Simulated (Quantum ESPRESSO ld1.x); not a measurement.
Ho4+, 63 electrons, occupied as [Kr] 4d10 4f9 5s2 5p5.75 6p0.25 (fractional occupations, a model configuration). Calculated with ld1.x of Quantum ESPRESSO 7.5: scalar-relativistic Kohn-Sham, exchange-only LDA, spin-polarised, spherical densities, point nucleus; open shells are filled with parallel spins first.

X-ray form factor f0, the Fourier transform of the density (f0(0) = 63):

sin(theta)/lambda (1/angstrom)  f0 (electrons)
0.05                                    62.404
0.1                                     60.733
0.15                                    58.263
0.2                                     55.298
0.25                                    52.100
0.3                                     48.874
0.4                                     42.870
0.5                                     37.793
0.6                                     33.574
0.8                                     26.967
1                                       22.207
1.25                                    18.315
1.5                                     15.858
2                                       12.337

Run time: the run behind this took 1.8 s on one thread (processor not recorded).
